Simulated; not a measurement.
`CCB(F)Br` + `[OH][Ti]([OH])([F])[Cl]` → `CCB(Cl)Br` + `[OH][Ti]([OH])([F])[F]`  (redistribution)

Computed with an electronic-structure code on PBE0-D4/def2-TZVP structures; ΔE is electronic, products minus reactants. CCSD(T)/CBS is the MP2 limit (def2-TZVPP, def2-QZVPP) plus CCSD(T) − MP2 in def2-TZVPP, frozen cores. Functionals use def2-TZVPP. B3LYP here is the variant with VWN-RPA as its local correlation; programs differ in this. For Br, Ti outer-core shells are correlated without core-valence functions, which leaves a few kJ/mol of doubt a bond. Scalar relativity is left out up to krypton. Each species was taken in one conformer, which may not be the lowest.

```tsv
level	ΔE (kcal/mol)	difference from CCSD(T)/CBS
LDA (SPW92)	8.8	-1.1
r2SCAN-D4	9.5	-0.4
CAM-B3LYP-D4	9.8	-0.1
ωB97M-V	9.1	-0.8
PBE-QIDH	9.9	0.0
PBE	8.1	-1.8
revPBE	8.0	-1.9
BLYP	9.7	-0.2
B3LYP	10.6	0.7
BHLYP	11.6	1.7
CAM-B3LYP	10.2	0.3
HF/def2-SVP	12.3	2.4
CCSD(T)/def2-SVP	8.5	-1.4
SCS-MP2/def2-TZVPP	9.3	-0.6
CCSD(T)/def2-TZVPP	9.7	-0.2
SCS-MP2/def2-QZVPP	9.5	-0.4
CCSD(T)/CBS	9.9	0
```

Largest T1 diagnostic among the species: 0.024, so the coupled-cluster value is less sure than usual.

At CCSD(T), def2-SVP lies −1.4 kcal/mol from the extrapolated value and def2-TZVPP −0.2 kcal/mol. Leaving LDA and LC-ωPBE aside and taking each functional with its dispersion term where it has one, the values, not all of them listed here, spread over 4.3 kcal/mol, from revPBE-D4 to BHLYP-D4. From BLYP to BHLYP (50 % exact exchange), in def2-TZVPP and without D4, ΔE moves by +1.9 kcal/mol.

CCSD(T)/CBS has its own doubt, a few kJ/mol and more with outer-core shells, so smaller differences from it don't rank the levels.

Wall-clock times of runs on species here (7 to 10 atoms): revPBE-D4/def2-TZVPP single point (4 runs), 1.6 to 3.5 s each on 2 to 4 threads; CCSD(T)/def2-TZVPP single point (4 runs), 8 s to 3.6 min each on 2 to 4 threads, plus one NVIDIA H100 GPU for one of the runs. They ran on various AMD EPYC and Arm Neoverse processors (where recorded). Some hosts and some GPUs were shared, so the times are rough. The program was a development build.
